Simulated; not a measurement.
Species: Nb2+. Configuration: [Kr] 4d3 (the NIST ground configuration).

All-electron calculation, scalar-relativistic Kohn-Sham, AM05, spin-polarised, spherical densities, point nucleus; open shells are filled with parallel spins first (spin-orbit coupling, left out, can overturn this in heavy ions). Program: a radial shooting solver on a logarithmic mesh with Libxc functionals.

Energy parts (Ry):
part                        energy
total                  -7630.07798
kinetic                 7854.44782
electron-nucleus      -18341.03049
Hartree                 3085.24126
exchange-correlation    -228.73657

Orbitals (lengths in bohr, moments of r in powers of bohr):
orbital  occ.  eigenvalue (Ry)     <r^2>
1s up       1        -1381.860  0.001760
1s down     1        -1381.861  0.001760
2s up       1        -194.4484   0.02950
2s down     1        -194.4266   0.02950
2p up       3        -173.8420   0.02321
2p down     3        -173.8256   0.02321
3s up       1        -33.48285    0.2258
3s down     1        -33.46922    0.2257
3p up       3        -26.75083    0.2320
3p down     3        -26.73565    0.2319
3d up       5        -15.72981    0.2264
3d down     5        -15.70761    0.2261
4s up       1         -5.61781     1.520
4s down     1         -5.49309     1.502
4p up       3         -3.86265     1.920
4p down     3         -3.72183     1.893
4d up       3         -1.46511     4.008
4d down     0         -1.30328     4.187

The highest occupied level is 4d up at -19.934 eV. Summed over all electrons, <r^2> = 30.79 bohr^2, which gives a Langevin (diamagnetic) susceptibility term of -24.4 x 10^-6 cm^3/mol. For comparison, the ionisation energy in NIST's Atomic Spectra Database is 25.040 eV (semi-empirical). In exact Kohn-Sham theory the highest level is minus the ionisation energy, but local and semilocal functionals leave it too shallow, through self-interaction and a potential that decays too fast; potentials with the right tail come closer.

The calculation behind this needed 0.2 s of wall time on one thread (processor not recorded).
